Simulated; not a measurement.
Results of a calculation; reference values are marked as such.
Mean orbital radii <r> (bohr) of the radium ion Ra+, [Rn] 7s1, at several levels of relativity; Dirac values are averaged over j with weights 2j + 1. Spin-unpolarised spherical Kohn-Sham, BLYP, point nucleus unless stated (finite: rms radius 5.7211 fm), a radial shooting solver on a logarithmic mesh with Libxc functionals. A level marked "c x" has the speed of light scaled by that factor.

[
 {"shell": "4s", "non-rel.": "0.3881", "scalar-rel., finite nucleus": "0.3440", "Dirac, finite nucleus": "0.3438", "Dirac, c x 2": "0.3778", "change of magnitude, last against first (%)": "-2.64"},
 {"shell": "4p", "non-rel.": "0.3886", "scalar-rel., finite nucleus": "0.3687", "Dirac, finite nucleus": "0.3667", "Dirac, c x 2": "0.3834", "change of magnitude, last against first (%)": "-1.34"},
 {"shell": "4d", "non-rel.": "0.3874", "scalar-rel., finite nucleus": "0.3843", "Dirac, finite nucleus": "0.3845", "Dirac, c x 2": "0.3865", "change of magnitude, last against first (%)": "-0.22"},
 {"shell": "4f", "non-rel.": "0.3806", "scalar-rel., finite nucleus": "0.3877", "Dirac, finite nucleus": "0.3883", "Dirac, c x 2": "0.3823", "change of magnitude, last against first (%)": "+0.44"},
 {"shell": "5s", "non-rel.": "0.8206", "scalar-rel., finite nucleus": "0.7316", "Dirac, finite nucleus": "0.7324", "Dirac, c x 2": "0.8003", "change of magnitude, last against first (%)": "-2.47"},
 {"shell": "5p", "non-rel.": "0.8626", "scalar-rel., finite nucleus": "0.8255", "Dirac, finite nucleus": "0.8223", "Dirac, c x 2": "0.8530", "change of magnitude, last against first (%)": "-1.11"},
 {"shell": "5d", "non-rel.": "0.9851", "scalar-rel., finite nucleus": "0.9959", "Dirac, finite nucleus": "0.9981", "Dirac, c x 2": "0.9875", "change of magnitude, last against first (%)": "+0.24"},
 {"shell": "6s", "non-rel.": "1.876", "scalar-rel., finite nucleus": "1.672", "Dirac, finite nucleus": "1.676", "Dirac, c x 2": "1.831", "change of magnitude, last against first (%)": "-2.40"},
 {"shell": "6p", "non-rel.": "2.138", "scalar-rel., finite nucleus": "2.086", "Dirac, finite nucleus": "2.080", "Dirac, c x 2": "2.124", "change of magnitude, last against first (%)": "-0.66"},
 {"shell": "6d (empty)", "non-rel.": "3.297", "scalar-rel., finite nucleus": "3.603", "Dirac, finite nucleus": "3.618", "Dirac, c x 2": "3.365", "change of magnitude, last against first (%)": "+2.08"},
 {"shell": "7s", "non-rel.": "4.710", "scalar-rel., finite nucleus": "4.293", "Dirac, finite nucleus": "4.302", "Dirac, c x 2": "4.622", "change of magnitude, last against first (%)": "-1.88"},
 {"shell": "7p (empty)", "non-rel.": "5.713", "scalar-rel., finite nucleus": "5.693", "Dirac, finite nucleus": "5.668", "Dirac, c x 2": "5.703", "change of magnitude, last against first (%)": "-0.18"}
]

Cost: 4 timed runs behind this took 0.11 to 0.16 s of wall time each, on one thread (processor not recorded).
